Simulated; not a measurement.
Reactions of FH$_{4}$InSi, SMILES `[F][InH][SiH3]`.

Program: an electronic-structure code. Geometries: PBE0-D4/def2-TZVP. ΔE: electronic, gas phase. CCSD(T)/CBS adds triple-zeta CCSD(T) − MP2 to the extrapolated MP2 energy (def2 sets, frozen cores). This one scheme is used for every species. Double bonds are as drawn, so ΔE can hold a change between cis and trans. Functionals use def2-TZVPP. B3LYP here is the variant with VWN-RPA as its local correlation; programs differ in this. def2 core potentials past Kr. For I, In outer-core shells are correlated without core-valence functions, which leaves a few kJ/mol of doubt a bond. One conformer a species, not always the lowest.

```csv
reaction,PBE0-D4 (kJ/mol),MP2/CBS(def2) (kJ/mol),B3LYP-D4 (kJ/mol),HF/CBS(def2) (kJ/mol),CCSD(T)/CBS(def2) (kJ/mol)
`[F][InH][SiH3]` + `B[SiH2]CS` → `B[SiH2]CS[SiH3]` + `[F][InH2]`,-17,-23,-19,-19,-19
`[F][InH][SiH3]` + HI → `[F][InH][I]` + SiH₄,-104,-124,-108,-136,-115
`[F][InH][SiH3]` + `O[SiH](O)[SiH3]` → `O[SiH]([SiH3])O[SiH3]` + `[F][InH2]`,-54,-67,-68,-92,-65
`[F][InH][SiH3]` + `CO[SiH](C)F` → `CO[SiH](C)[SiH3]` + `[F][InH][F]`,141,149,144,157,145
`[F][InH][SiH3]` + `NBCF` → `F[CH2][InH][SiH3]` + `NBF`,-9,-5,-5,-9,-5
`[F][InH][SiH3]` + `CNC` → `CN(C)[SiH3]` + `[F][InH2]`,0,-12,-9,-17,-8
`[F][InH][SiH3]` + `NC(N)(F)F` → `NC(F)(F)N[SiH3]` + `[F][InH2]`,0,-12,-10,-19,-9
`[F][InH][SiH3]` + `O=C[SiH](O)Cl` → `O=C[SiH](Cl)O[SiH3]` + `[F][InH2]`,-54,-70,-70,-95,-67
`[F][InH][SiH3]` + `F/C=C\S` → `[SiH3]/C=C\S` + `[F][InH][F]`,-84,-116,-92,-98,-104
`[F][InH][SiH3]` + `CCI` → `[F][InH][CH2]I` + `C[SiH3]`,20,-1,17,16,5
```

Largest T1 diagnostic: 0.017, for `[F][InH][F]`.

Wall-clock times of runs on species here (2 to 15 atoms): PBE0-D4/def2-TZVPP single point (26 runs), 0.35 to 10 s each on 2 to 4 threads, plus one NVIDIA H100 GPU for one of the runs; PBE0-D4/def2-TZVP vibrational analysis (23 runs), 3.6 s to 3.8 min each on 2 to 4 threads, plus one NVIDIA H100 GPU for 2 of the runs. They ran on various AMD EPYC, Arm Neoverse and Intel Xeon processors (where recorded). Some hosts and some GPUs were shared with other jobs. The program was a development build.
